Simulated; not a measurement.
All-electron atom: Rn IV in [Xe] 4f12 5d9 6s2 6p6 (not the ground configuration).

All-electron calculation, Dirac Kohn-Sham, PBEsol, spin-unpolarised, spherical densities, point nucleus; open shells fill j = l - 1/2 first. Program: a radial shooting solver on a logarithmic mesh with Libxc functionals.

Energy parts (hartree):
| part | energy |
|---|---|
| total | -23594.0547 |
| kinetic | 28015.9034 |
| electron-nucleus | -59948.4425 |
| Hartree | 8752.4277 |
| exchange-correlation | -413.9433 |

Orbitals (lengths in bohr, moments of r in powers of bohr; <r^-3> diverges for s and p1/2; r(max) is where P^2 peaks):
1s1/2: occ. 2; eigenvalue (hartree) -3620.216; r(max) 0.009116; <1/r> 109.5; small-component weight 1.09e-01
2s1/2: occ. 2; eigenvalue (hartree) -661.3849; r(max) 0.05364; <1/r> 27.29; small-component weight 2.54e-02
2p1/2: occ. 2; eigenvalue (hartree) -636.3110; r(max) 0.03890; <1/r> 27.20; small-component weight 2.55e-02
2p3/2: occ. 4; eigenvalue (hartree) -535.2703; r(max) 0.04709; <r^-3> 27680; <1/r> 21.08; small-component weight 2.21e-02
3s1/2: occ. 2; eigenvalue (hartree) -164.9038; r(max) 0.1511; <1/r> 9.979; small-component weight 8.61e-03
3p1/2: occ. 2; eigenvalue (hartree) -153.5694; r(max) 0.1404; <1/r> 9.881; small-component weight 8.56e-03
3p3/2: occ. 4; eigenvalue (hartree) -130.7139; r(max) 0.1568; <r^-3> 6670; <1/r> 8.272; small-component weight 7.56e-03
3d3/2: occ. 4; eigenvalue (hartree) -112.3728; r(max) 0.1213; <r^-3> 1177; <1/r> 8.173; small-component weight 7.45e-03
3d5/2: occ. 6; eigenvalue (hartree) -107.5919; r(max) 0.1257; <r^-3> 939.7; <1/r> 7.828; small-component weight 7.19e-03
4s1/2: occ. 2; eigenvalue (hartree) -41.68642; r(max) 0.3371; <1/r> 4.284; small-component weight 3.07e-03
4p1/2: occ. 2; eigenvalue (hartree) -36.69856; r(max) 0.3338; <1/r> 4.175; small-component weight 2.97e-03
4p3/2: occ. 4; eigenvalue (hartree) -30.85358; r(max) 0.3661; <r^-3> 1721; <1/r> 3.621; small-component weight 2.59e-03
4d3/2: occ. 4; eigenvalue (hartree) -22.80206; r(max) 0.3550; <r^-3> 281.6; <1/r> 3.439; small-component weight 2.40e-03
4d5/2: occ. 6; eigenvalue (hartree) -21.70267; r(max) 0.3645; <r^-3> 219.5; <1/r> 3.319; small-component weight 2.30e-03
4f5/2: occ. 6; eigenvalue (hartree) -11.22607; r(max) 0.3143; <r^-3> 51.99; <1/r> 3.037; small-component weight 1.97e-03
4f7/2: occ. 6; eigenvalue (hartree) -10.95347; r(max) 0.3185; <r^-3> 49.12; <1/r> 2.992; small-component weight 1.93e-03
5s1/2: occ. 2; eigenvalue (hartree) -9.66122; r(max) 0.7078; <1/r> 1.885; small-component weight 9.51e-04
5p1/2: occ. 2; eigenvalue (hartree) -7.79328; r(max) 0.7324; <1/r> 1.776; small-component weight 8.66e-04
5p3/2: occ. 4; eigenvalue (hartree) -6.46720; r(max) 0.8013; <r^-3> 389.1; <1/r> 1.572; small-component weight 7.41e-04
5d3/2: occ. 4; eigenvalue (hartree) -3.71888; r(max) 0.8786; <r^-3> 51.28; <1/r> 1.353; small-component weight 5.71e-04
5d5/2: occ. 5; eigenvalue (hartree) -3.52191; r(max) 0.9020; <r^-3> 39.51; <1/r> 1.309; small-component weight 5.43e-04
6s1/2: occ. 2; eigenvalue (hartree) -2.17759; r(max) 1.523; <1/r> 0.7996; small-component weight 2.31e-04
6p1/2: occ. 2; eigenvalue (hartree) -1.64568; r(max) 1.671; <1/r> 0.7101; small-component weight 1.85e-04
6p3/2: occ. 4; eigenvalue (hartree) -1.41843; r(max) 1.844; <r^-3> 65.78; <1/r> 0.6332; small-component weight 1.54e-04

The highest occupied level is 6p3/2 at -38.597 eV. The density falls to 0.001 e/bohr^3 at r = 3.75 bohr. Summed over all electrons, <r^2> = 53.98 bohr^2, which gives a Langevin (diamagnetic) susceptibility term of -42.7 x 10^-6 cm^3/mol.

Cost: the calculation behind this needed 0.25 s of wall time on one thread (processor not recorded).
